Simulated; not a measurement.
Values are calculated unless marked as measured or tabulated.
All-electron atom: Fm in [Rn] 5f12 7s2 (the NIST ground configuration). Code: a radial shooting solver on a logarithmic mesh with Libxc functionals. Model: Dirac Kohn-Sham, PBE, spin-unpolarised, spherical densities, finite nucleus; open shells fill j = l - 1/2 first; Fermi nuclear charge, rms radius 5.89 fm (estimated from 0.836 A^(1/3) + 0.57 fm).

Radial electron density D(r) = 4 pi r^2 rho(r):

```
   r/bohr * D(r) (the largest magnitude, 197, reaches the edge; | marks zero)
 0.003125 |                               *
 0.003697 |                                   *
 0.004373 |                                       *
 0.005173 |                                          *
  0.00612 |                                            *
 0.007239 |                                             *
 0.008564 |                                            *
  0.01005 |                                           *
  0.01189 |                                         *
  0.01406 |                                       *
  0.01664 |                                      *
  0.01968 |                                        *
  0.02328 |                                            *
  0.02754 |                                                 *
  0.03232 |                                                     *
  0.03823 |                                                      *
  0.04522 |                                                    *
  0.05349 |                                               *
  0.06328 |                                            *
  0.07485 |                                              *
  0.08855 |                                                  *
   0.1039 |                                                      *
   0.1229 |                                                  *
   0.1454 |                                          *
    0.172 |                                   *
   0.2035 |                                    *
   0.2407 |                                       *
   0.2847 |                                      *
   0.3341 |                              *
   0.3953 |                   *
   0.4676 |              *
   0.5531 |             *
   0.6543 |             *
    0.774 |          *
   0.9156 |        *
    1.074 |     *
    1.271 |    *
    1.503 |  *
    1.779 | *
    2.104 |*
    2.489 |*
    2.944 *
    3.455 *
    4.087 *
    4.835 *
    5.719 *
    6.765 *
    8.003 *
    9.467 *
    11.11 *
    13.14 *
```

D(r) has 4 maxima, at r = 0.00747, 0.0370, 0.105, 0.255 bohr, and minima at 0.0160, 0.0653, 0.183 bohr, inside which lie 2.12, 10.78, 30.26 electrons.

Run time: the run behind this took 0.26 s of wall time on one thread (processor not recorded).
